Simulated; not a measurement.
Values are calculated unless marked as measured or tabulated.
Species: the dubnium ion Db+. Configuration: [Rn] 5f14 6d2 7s2 (the NIST ground configuration). Code: a radial shooting solver on a logarithmic mesh with Libxc functionals. Model: Dirac Kohn-Sham, OLYP, spin-unpolarised, spherical densities, finite nucleus; open shells fill j = l - 1/2 first; Fermi nuclear charge, rms radius 5.96 fm (estimated from 0.836 A^(1/3) + 0.57 fm).

Normalised radial functions P(r) = r R(r) (large component), r in bohr:

r	6p3/2
0.0005596	0.0007
0.0007645	0.0013
0.001044	0.0023
0.001427	0.0040
0.001965	0.0070
0.002684	0.0119
0.003667	0.0201
0.00501	0.0332
0.0069	0.0540
0.009426	0.0832
0.01288	0.1210
0.01759	0.1615
0.02403	0.1882
0.0331	0.1704
0.04522	0.0764
0.06177	-0.0902
0.08439	-0.2393
0.1162	-0.2008
0.1588	0.0860
0.2169	0.3466
0.2963	0.1681
0.4081	-0.3563
0.5575	-0.4657
0.7616	0.1302
1.041	0.8099
1.433	0.9528
1.958	0.6256
2.674	0.2564
3.654	0.0621
5.032	0.0074
6.874	0.0004
9.391	0.0000

6p3/2: eigenvalue -40.341 eV, 4 radial nodes at r = 0.0528, 0.147, 0.330, 0.723 bohr, <r> = 1.48 bohr, 90 % of the charge inside 2.14 bohr.

Timing: the run behind this needed 0.29 s (wall time) on one thread (processor not recorded).
